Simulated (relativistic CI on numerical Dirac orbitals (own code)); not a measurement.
Bk LXXIX: q coefficients and field-shift factors

Computed by Dirac-Coulomb-Breit CI, separate exchange-only KLI orbitals for each configuration, derivatives by finite differences, unscaled Slater integrals, QED left out (own radial code, finite nucleus).

Configurations in the expansion (outside the closed core [Ne]): 3s²3p⁶3d, 3s²3p⁵3d², 3s3p⁶3d², 3s²3p⁶4s, 3s²3p⁶4p, 3p⁶3d³, 3p⁵3d⁴. Double excitations out of closed p, d and f shells are left out; levels of such configurations are missing from the list, as are those of other unlisted configurations, and high levels can miss mixing partners.

With x = (α/α₀)² − 1 an excitation energy changes as ω = ω₀ + qx; K = 2q/ω₀ is the relative enhancement. Terms are leading LS components, so labels can repeat. The field-shift factor is F = δν/δ⟨r²⟩ for the transition from the lowest level.

Lowest level 3s²3p⁶3d ²D3/2.

```
            Level  ω₀ (cm⁻¹)   q (cm⁻¹)  F (GHz/fm²)
   3s²3p⁶3d ²D5/2    2185803   2.27e+06          215
 3s²3p⁵3d² ⁴D°3/2    2952228     318500          173
 3s²3p⁵3d² ⁴D°1/2    3006609     348400          176
 3s²3p⁵3d² ⁴F°5/2    3032552     313500          174
 3s²3p⁵3d² ²G°7/2    3043672     292700          173
 3s²3p⁵3d² ²P°3/2    3339109     350800          180
 3s²3p⁵3d² ⁴D°5/2    5063659  2.574e+06          386
 3s²3p⁵3d² ⁴G°9/2    5100796  2.547e+06          386
 3s²3p⁵3d² ⁴F°7/2    5149828  2.566e+06          388
 3s²3p⁵3d² ⁴D°3/2    5203513  2.584e+06          387
 3s²3p⁵3d² ⁴P°5/2    5218436  2.572e+06          388
3s²3p⁵3d² ²H°11/2    5220203  2.529e+06          388
 3s²3p⁵3d² ²G°7/2    5244196  2.555e+06          388
 3s²3p⁵3d² ²S°1/2    5331824  2.584e+06          389
 3s²3p⁵3d² ²F°7/2    5377033  2.569e+06          392
 3s²3p⁵3d² ⁴D°5/2    5398963  2.583e+06          393
 3s²3p⁵3d² ²G°9/2    5427448  2.556e+06          392
 3s²3p⁵3d² ⁴S°3/2    5446683  2.599e+06          395
 3s²3p⁵3d² ²D°3/2    5658497  2.617e+06          368
 3s²3p⁵3d² ²F°5/2    5722005  2.584e+06          394
 3s²3p⁵3d² ²P°1/2    5785113  2.588e+06          383
3s²3p⁵3d² ⁴G°11/2    7273756  4.797e+06          601
 3s²3p⁵3d² ²D°5/2    7378228  4.829e+06          603
```

At this charge energies of transitions that change n are usually good to better than 1 %, and those within a shell (Δn = 0) to a few per cent.

**Question.** Which transition from the lowest level has the largest |K|?

**Answer.** 3s²3p⁶3d ²D5/2 at 2185803 cm⁻¹, K = 2.08.
